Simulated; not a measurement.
Task: Charge is removed step by step from the 6p (averaged over the sub-levels emptied) level of neutral astatine, starting from [Hg] 6p5. Calculated with a radial shooting solver on a logarithmic mesh with Libxc functionals: Dirac Kohn-Sham, LDA (Slater exchange, Perdew-Wang correlation), spin-unpolarised, spherical densities, point nucleus; open shells are shared between the two j in proportion to 2j + 1. At the starting occupation the eigenvalue is -7.070 eV. Estimate the energy to remove one whole electron from this level, the eigenvalue at the end, and how far E(n) bends from a straight line.

Result: Delta-SCF 10.910 eV; final eigenvalue -14.914 eV; the deviation from the straight line is -0.981 eV at 0.5 electron removed, the largest on the grid computed. Slater's transition state (half an electron removed) gives 10.869 eV. Integrating minus the eigenvalue over the occupation (Janak's theorem) gives 10.910 eV. The mean slope of the eigenvalue, de/dn, is 7.84 eV per electron. Ionisation energy of At in the NIST Atomic Spectra Database: 9.318 eV (measured).

Beside tabulated values, note that spin-unpolarised runs miss the spin-polarisation part of the exchange energy of open shells.

Time and hardware: 11 timed runs behind this needed 0.18 s of wall time each, on one thread (processor not recorded).
